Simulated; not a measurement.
Ionisation ladder of silver, from Ag XLV to Ag XLVII. Each ion is in the ground configuration listed by NIST, and IE = E(next ion) - E(this ion), with E = 0 for the bare nucleus. Calculated with a radial shooting solver on a logarithmic mesh with Libxc functionals: scalar-relativistic Kohn-Sham, PBE, spin-unpolarised, spherical densities, point nucleus; without spin polarisation the odd electron is poorly described.

species   configuration  E (hartree)  IE, Delta-SCF (eV)  -e(HOMO) (eV)  HOMO  <r> HOMO (bohr)  IE, NIST (eV)    kind  error (eV)
Ag XLV         [He] 2s1  -2514.23401              7271.4         7188.2    2s            0.126         7271.3  theory        +0.1
Ag XLVI            [He]  -2247.01357               30225          29854    1s           0.0309        30097.3  theory      +127.9
Ag XLVII            1s1  -1136.25606               30919          30591    1s           0.0307        30965.8  theory       -46.7

Reference values: NIST Atomic Spectra Database (exp. = measured, semi-emp. = semi-empirical, theory = theoretical value adopted there). The ionisation energy per charge of the ion left behind rises most, in proportion, at Ag XLVI ([He]), from 161.59 to 657.07 eV. Spin polarisation and multiplet splitting are left out, so open shells lie too high by an amount that depends on their filling. Nuclear size, the Breit interaction and QED, all absent here, shift the 1s and 2s values of heavy ions.

Run times: 3 timed runs behind this took 0.02 to 0.03 s of wall time each, on one thread (processor not recorded).
